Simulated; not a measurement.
Question: Neutral californium: order these configurations by energy. Method: scalar-relativistic Kohn-Sham, LDA (Slater exchange, Perdew-Wang correlation), spin-polarised, spherical densities, finite nucleus; Fermi nuclear charge, rms radius of each element as measured or else 0.836 A^(1/3) + 0.57 fm; computed with a radial shooting solver on a logarithmic mesh with Libxc functionals. Open shells are filled with parallel spins first. [Rn] 5f10 6d1 7s1; [Rn] 5f10 7s1 7p1; [Rn] 5f10 7s2; [Rn] 5f9 6d1 7s2; [Rn] 5f9 7s2 7p1.

Answer: From the lowest, in eV above it: [Rn] 5f10 7s2 0.000; [Rn] 5f10 6d1 7s1 2.569; [Rn] 5f10 7s1 7p1 2.837; [Rn] 5f9 6d1 7s2 3.230; [Rn] 5f9 7s2 7p1 4.707.

Run times: 5 timed runs behind this took 0.59 to 5.5 s of wall time each (median 0.71 s), on one thread (processor not recorded).
